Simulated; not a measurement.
W(CNMe)(CO)5 (C7H3NO5W), relaxed as a singlet with RKS r2SCAN-D4/def2-SVP, starting from the GFN2-xTB geometry. Force threshold 0.03 eV/Å.

In the def2 sets W takes a core potential; there is no spin–orbit coupling. The relaxation made no stability test and no search for a lower SCF solution.

Start:

```xyz
17

W    -0.6230   -0.6396   -0.7096
C     0.5132    0.5159    0.5779
N     1.1493    1.1686    1.2990
C     1.9085    1.9528    2.1646
H     1.4430    1.9611    3.1518
H     1.9626    2.9727    1.7797
H     2.9157    1.5396    2.2415
C    -1.7163   -1.7549   -1.9520
O    -2.3383   -2.3948   -2.6628
C    -2.2031    0.5589   -0.4255
O    -3.1251    1.2157   -0.2857
C     0.9333   -1.8638   -1.0155
O     1.7954   -2.5841   -1.2128
C    -1.2264   -1.7849    0.8198
O    -1.5958   -2.4566    1.6646
C    -0.0477    0.4870   -2.2631
O     0.2546    1.1065   -3.1720
```

Problem. Estimate the energy that the relaxation releases and the steps that it takes.

Solution. 8.1 kcal/mol, in 7 steps; 53 s on 4 threads of Arm Neoverse V2 on a shared host. No frequencies were taken in this run, so the end may be a saddle point.

Problem. Does the start keep its bonding and symmetry?

Solution. By distances, no bond broke or formed. The bond that changes most is W1–C16, from 2.00 to 2.07 Å (atoms count from 1). Point group Cs at the start, Cs at the end, both within 0.05 Å.

Problem. Predict the relaxed structure.

Solution. 
```xyz
17

W    -0.6523   -0.6671   -0.7400
C     0.5131    0.5240    0.5824
N     1.1581    1.1835    1.3139
C     1.9284    1.9716    2.1874
H     1.4705    1.9882    3.1887
H     1.9928    3.0044    1.8112
H     2.9469    1.5619    2.2713
C    -1.7773   -1.8163   -2.0168
O    -2.4091   -2.4618   -2.7340
C    -2.2678    0.5876   -0.4317
O    -3.1676    1.2858   -0.2602
C     0.9727   -1.9122   -1.0369
O     1.8769   -2.6060   -1.2026
C    -1.2553   -1.8354    0.8571
O    -1.5914   -2.4862    1.7458
C    -0.0397    0.5111   -2.3261
O     0.3010    1.1667   -3.2096
```
Bond lengths: 6 × C–W 2.05 to 2.13 Å; 5 × C–O 1.15 Å; 2 × C–N 1.18 to 1.41 Å; 3 × C–H 1.10 Å.
